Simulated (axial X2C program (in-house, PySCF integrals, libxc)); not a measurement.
# Curves of SPaS from open-shell CI on f(δφ)1 f(π)0

Calculated with an axial X2C code built on PySCF integrals: two-component X2C with atomic mean-field Coulomb and Gaunt terms, basis S dyall-v3z, Pa dyall-v3z (cores contracted in-house). Orbitals come from Hartree–Fock averaged over the configuration Pa f(δφ)1 f(π)0; CI then distributes these electrons over the f(δφ), f(π) shells of Pa.

Scan along the symmetric stretch (R is each bond); masses S 31.972 u, Pa 231.036 u, S 31.972 u. Energies in cm⁻¹ from the lowest point; levels are followed by energy order within each Ω. Lowest level at 2.449 Å: 100% f(δφ)1.

```tsv
R (Å)	(1)Ω=5/2	(1)Ω=3/2	(1)Ω=7/2	(2)Ω=5/2
2.278	7093	9076	11660	12989
2.363	1733	4311	6334	8293
2.449	0	2995	4640	7051
2.547	1528	4828	6213	8970
2.645	5833	9307	10561	13532
2.755	12977	16539	17752	20859
2.890	23860	27426	28690	31870
```

Question: Fit the curves (1)Ω=5/2, (1)Ω=3/2, (1)Ω=7/2, (2)Ω=5/2 near their minima.

Answer: From the open-shell CI curves, Te from the lowest:

```csv
level,Te (cm⁻¹),Re (Å),ωe (cm⁻¹)
(1)Ω=5/2,0,2.454,451.3
(1)Ω=3/2,2993,2.443,447.0
(1)Ω=7/2,4642,2.452,452.1
(2)Ω=5/2,7043,2.441,448.6
```

Without dynamic correlation distances can be off by several hundredths of an Å (long for ionic bonds, short for multiple bonds) and the wavenumbers are rough.

Dynamic correlation is missing, so gaps between terms are too wide and other configurations may lie lower; the lowest level listed is that of this model, not necessarily the ground state. At most 6 roots were kept for each Ω > 0 (twice that for Ω = 0) within 3.5 eV of the lowest, so higher up levels can be missing between those listed; levels with Ω > 0 are doubly degenerate and listed once, Ω = 0 levels singly. States that fill the shells left empty in the average are placed too high. The molecule was held linear; bending was not examined.

Cost: 9 timed runs behind this (inputs of 3 atoms) needed 4.8 s to 2.6 min of wall time each (median 8.5 s), on one thread of Intel Xeon Platinum 8375C (Ice Lake). The hosts were shared with other jobs.
